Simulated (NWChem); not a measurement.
System: C₂H₄AgF; SMILES of its parts C=C.[F][Ag]

```xyz
8

Ag     0.0000     0.0000     0.2072
F      0.0000     0.0000     2.1572
C      0.0000    -0.6840    -1.8983
C      0.0000     0.6840    -1.8983
H      0.9308    -1.2512    -1.9981
H     -0.9308    -1.2512    -1.9981
H     -0.9308     1.2512    -1.9981
H      0.9308     1.2512    -1.9981
```
Atoms are numbered in this order, from 1.

Level: PBE0/def2-SVP with def2 effective core potentials on Ag (NWChem), optimised geometry, unscaled harmonic frequencies. def2 effective core potentials on Ag; no spin-orbit coupling.

| frequency (cm⁻¹) | IR intensity (km/mol) |
|---|---|
| 99 | 4.2 |
| 125 | 3.6 |
| 303 | 14.4 |
| 347 | 0.0 |
| 511 | 2.6 |
| 579 | 49.0 |
| 820 | 1.6 |
| 988 | 16.8 |
| 990 | 15.7 |
| 1040 | 0.0 |
| 1210 | 0.0 |
| 1321 | 3.5 |
| 1440 | 12.6 |
| 1614 | 1.2 |
| 3153 | 0.2 |
| 3164 | 1.2 |
| 3255 | 0.0 |
| 3272 | 1.4 |

The zero-point energy comes out as 34.6 kcal/mol. The thermal correction to the enthalpy at 298.15 K (with zero-point energy) is 38.8 kcal/mol, the heat capacity Cv is 17.6 cal/(mol K) and the entropy at 298.15 K and 1 atm (symmetry number 2) is 75.5 cal/(mol K).

Rigid rotor and harmonic oscillator; modes under 100 cm⁻¹ make the entropy uncertain.
